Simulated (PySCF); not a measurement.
Species: C5H9F3Ge.
Numbering: `[CH2:1]=[C:2]([CH2:3][GeH3:4])[CH2:5][C:6]([F:7])([F:8])[F:9]` (hydrogens: H10, H11 on C1; H12, H13 on C3; H14, H15, H16 on Ge4; H17, H18 on C5)

Torsions of this conformer, `[CH2:1]=[C:2]([CH2:3][GeH3:4])[CH2:5][C:6]([F:7])([F:8])[F:9]`: C1–C2–C3–Ge4 99°, C1–C2–C5–C6 98°, C2–C5–C6–F7 179°.

The closed-shell ground state was solved at several levels (PySCF, density fitting, gas phase). The structure is a single PBE0-D3(BJ)/def2-SVP conformer in the gas phase; no vibrational or solvent corrections. Relativistic effects, spin–orbit coupling among them, are left out although an element past zinc is present.

| level | basis functions | HOMO (eV) | LUMO (eV) | gap (eV) | dipole (D) |
| --- | --- | --- | --- | --- | --- |
| B3LYP/def2-SVPD | 279 | -7.13 | -0.64 | 6.49 | 1.88 |
| PBE/pcSseg-1 | 222 | -6.21 | -1.25 | 4.96 | 1.58 |

(1) What might PBE0/pcSseg-1 (222 basis functions) give for the same quantities?

(2) Over all these levels, which gives the widest orbital gap and which the narrowest?

(3) How far do the dipole and the HOMO energy spread over the levels?

Results:

(1) HOMO -7.32 eV, LUMO -0.30 eV, gap 7.02 eV, dipole 1.80 D.

(2) PBE0/pcSseg-1 (global hybrid, 25 % exact exchange) has the widest, 7.02 eV, and PBE/pcSseg-1 (GGA) the narrowest, 4.96 eV. The two share the basis. From the narrowest to the widest the HOMO moves by -1.11 eV and the LUMO by +0.95 eV.

(3) The dipole runs from 1.58 to 1.88 D (mean 1.75 D) and the HOMO from -7.32 to -6.21 eV.

Wall time of the runs with 18 atoms in the input: PBE0/pcSseg-1 NMR shielding, 51 s; PBE/pcSseg-1 NMR shielding, 63 s; TDDFT B3LYP/def2-SVPD, 3.4 min. They ran on one thread of Arm Neoverse V1. The times give a sense of scale, and aren't a controlled comparison. The hosts were shared, so the times are rough.
